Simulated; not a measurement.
Reactions of C2H4BFO, SMILES `C=C(O)BF`.

Calculated with an electronic-structure code (gas phase, PBE0-D4/def2-TZVP geometries, no zero-point term in ΔE). CCSD(T)/CBS is the MP2 limit (def2-TZVPP, def2-QZVPP) plus CCSD(T) − MP2 in def2-TZVPP, frozen cores. This one scheme is used for every species, atoms too. DFT in def2-TZVPP. Open shells (•) are unrestricted, without spin–orbit coupling. Spin–orbit coupling would lower the free atoms: a little for B, C, F, O. Bonds to Br, Se are less sure, by a few kJ/mol each and by 10 to 20 or more in all where they break to atoms, as the def2 sets lack core-valence functions. Scalar relativity is left out up to krypton. Each species was taken in one conformer, which may not be the lowest.

```json
{"reaction": "`C=C(O)BF` + `B[SeH]` → `FB[SeH]` + `BC(=C)O`", "r2SCAN-D4 (kJ/mol)": "16", "B2PLYP (kJ/mol)": "17"}
{"reaction": "`C=C(O)BF` + SiH₄ → `C=C(O)B[SiH3]` + H–F", "r2SCAN-D4 (kJ/mol)": "159", "B2PLYP (kJ/mol)": "168"}
{"reaction": "`C=C(O)BF` → B• + 2 C• + F• + 4 H• + O•", "r2SCAN-D4 (kJ/mol)": "3809", "B2PLYP (kJ/mol)": "3758"}
{"reaction": "`C=C(O)BF` + `[AlH2][CH2]CBr` → `FBC[CH2][AlH2]` + `C=C(O)Br`", "r2SCAN-D4 (kJ/mol)": "29", "B2PLYP (kJ/mol)": "38"}
{"reaction": "`C=C(O)BF` + HCl → `C=C(O)BCl` + H–F", "r2SCAN-D4 (kJ/mol)": "47", "B2PLYP (kJ/mol)": "51"}
{"reaction": "`C=C(O)BF` + NH₃ → `C=C(N)BF` + H₂O", "r2SCAN-D4 (kJ/mol)": "-22", "B2PLYP (kJ/mol)": "-21"}
```

Problem. Give the CCSD(T)/CBS values in the same order. (Estimate.)

Solution. The program gave: 18, 153, 3774, 36, 42, -25 kJ/mol.

Largest T1 diagnostic: 0.014, for B•.

Wall-clock times of runs on species here (2 to 12 atoms): PBE0-D4/def2-TZVPP single point (15 runs), 0.15 to 15 s each; CCSD(T)/def2-TZVPP single point (15 runs), 0.25 s to 3 min each. They ran on 2 to 4 threads of various AMD EPYC, Arm Neoverse and Intel Xeon processors (where recorded). Some hosts were shared, so the times are rough. The program was a development build.
